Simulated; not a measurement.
Saddle point of CH7BO3, closed shell (CH₅BO₂ ([CH3][B]([OH])[OH]) + H₂O → BH₃O₃ ([OH][B]([OH])[OH]) + CH₄; bonds formed: B1–O6, C2–H5; bonds broken: B1–C2, H5–O6), PBE0-D4/def2-TZVP structure:

B1  (-0.437, 0.036, -0.325)
C2  (0.773, -0.465, 0.954)
O3  (-0.725, -1.012, -1.193)
O4  (-1.519, 0.654, 0.307)
H5  (0.896, 0.601, 0.035)
O6  (0.519, 1.141, -0.972)
H7  (1.067, 0.194, 1.778)
H8  (1.631, -1.060, 0.634)
H9  (0.033, -1.147, 1.374)
H10  (-0.009, -1.222, -1.793)
H11  (-2.345, 0.279, -0.004)
H12  (0.117, 2.000, -0.795)
(Å)

Energies are electronic, without zero-point energy. Barriers and step energies count from the start structure reached by relaxing down the imaginary mode; all methods use the PBE0-D4 structures, on which another method's saddle can fall below an end. Computed with an electronic-structure code (basis: def2-TZVPP, with def2-QZVPP for the basis limit); correlated methods freeze the cores. B3LYP uses VWN-RPA correlation. Extrapolation: Hartree–Fock as exp(−7.88 √X), correlation as X^−2.97.

```
      method  barrier (eV)  step energy (eV)
       SPW92             ?            -0.975
      PBE-D4         1.595            -1.028
     BLYP-D4         1.841            -1.097
   r2SCAN-D4         1.656            -1.138
      B97M-V         1.878            -1.153
     PBE0-D4         1.723            -1.071
    B3LYP-D4         1.924            -1.128
  r2SCAN0-D4         1.753            -1.149
    BHLYP-D4         2.090            -1.183
CAM-B3LYP-D4         1.908            -1.138
     wB97X-V         1.846            -1.105
     wB97M-V         1.816            -1.105
      B2PLYP         1.941            -1.133
    PBE-QIDH             ?            -1.104
  RPA on PBE             ?            -1.110
          HF         2.597            -1.326
         MP2         1.797            -1.106
        CCSD         2.003            -1.137
     CCSD(T)         1.886            -1.112
```

Q: Fill in the withheld barriers. (To be estimated.)

A: By the calculation: SPW92 1.207; PBE-QIDH 1.801; RPA on PBE 1.875 eV. Each is the energy of the saddle less that of the start structure, by the same method.

For comparison, the barrier by CCSD(T) at an estimated basis limit (MP2 extrapolated from triple and quadruple zeta, plus CCSD(T) − MP2 in triple zeta) is 1.933 eV.

T1 diagnostic: at most 0.012.

The step is the kind of ligand exchange by which a precursor binds to a hydroxyl group, or is hydrolysed, in atomic layer deposition of oxides.

Labels in which every atom is bracketed show which atoms are joined, not bond orders.

For scale, one of the runs: CCSD(T)/def2-TZVPP, 253 basis functions, launched by `dft run in.yaml --threads 8 --pin off --events-out ev --progress --plain --max-ram 19148MiB`. Hardware: 8 CPU threads of an Arm Neoverse V2, shared host. Wall time 96 s; peak host memory 6.1 GiB.
